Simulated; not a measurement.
The argon ion Ar3+, 15 electrons, occupied as [Ne] 3s2 3p3 (the NIST ground configuration). Calculated with a radial shooting solver on a logarithmic mesh with Libxc functionals: Dirac Kohn-Sham, PBEsol, spin-unpolarised, spherical densities, finite nucleus; open shells fill j = l - 1/2 first; Fermi nuclear charge, rms radius 3.4274 fm.

Normalised radial functions P(r) = r R(r) (large component), r in bohr:

r	1s1/2	3s1/2	3d3/2
0.009437	1.2027	0.1235	0.0000
0.012	1.4572	0.1493	0.0000
0.01537	1.7538	0.1789	0.0001
0.01954	2.0648	0.2091	0.0002
0.02484	2.3824	0.2384	0.0003
0.03184	2.6890	0.2635	0.0007
0.04047	2.9254	0.2764	0.0013
0.05186	3.0567	0.2692	0.0026
0.06593	3.0252	0.2324	0.0050
0.08382	2.8036	0.1569	0.0093
0.1074	2.3754	0.0332	0.0173
0.1365	1.8193	-0.1249	0.0308
0.1736	1.2217	-0.2985	0.0532
0.2224	0.6804	-0.4488	0.0903
0.2828	0.3123	-0.5064	0.1445
0.3624	0.1059	-0.4158	0.2240
0.4606	0.0266	-0.1601	0.3255
0.5856	0.0044	0.2222	0.4470
0.7504	0.0004	0.6377	0.5810
0.954	0.0000	0.9192	0.6971
1.222	0.0000	0.9715	0.7659
1.554	0.0000	0.7898	0.7485
1.976	0.0000	0.4933	0.6375
2.532	0.0000	0.2226	0.4541
3.218	0.0000	0.0727	0.2667
4.091	0.0000	0.0154	0.1199
5.243	0.0000	0.0018	0.0367

1s1/2: eigenvalue -3164.9 eV, 0 radial nodes, <r> = 0.0858 bohr, 90 % of the charge inside 0.153 bohr. 3s1/2: eigenvalue -65.439 eV, 2 radial nodes at r = 0.113, 0.513 bohr, <r> = 1.29 bohr, 90 % of the charge inside 1.92 bohr. 3d3/2 (empty): eigenvalue -27.719 eV, 0 radial nodes, <r> = 1.67 bohr, 90 % of the charge inside 2.68 bohr.

Time and hardware: the run behind this took 0.06 s (wall time) on one thread (processor not recorded).
